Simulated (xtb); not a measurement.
Input for xtb:
```
$ xtb mol.xyz --gfn 2 --chrg 1 --opt vtight --json

# file mol.xyz
4

Cl    -1.11402208    -1.23154134     0.06177739
C     -0.01907694     0.02037241     0.02292249
Cl     1.64988725    -0.30868211    -0.03206453
Cl    -0.59453365     1.56392452    -0.04725056
```

Estimate the total energy at the end of the optimisation that GFN2-xTB (xtb) returns for this input.

-15.2561 Eh

Give the HOMO-LUMO gap at the level GFN2-xTB.

2.68 eV
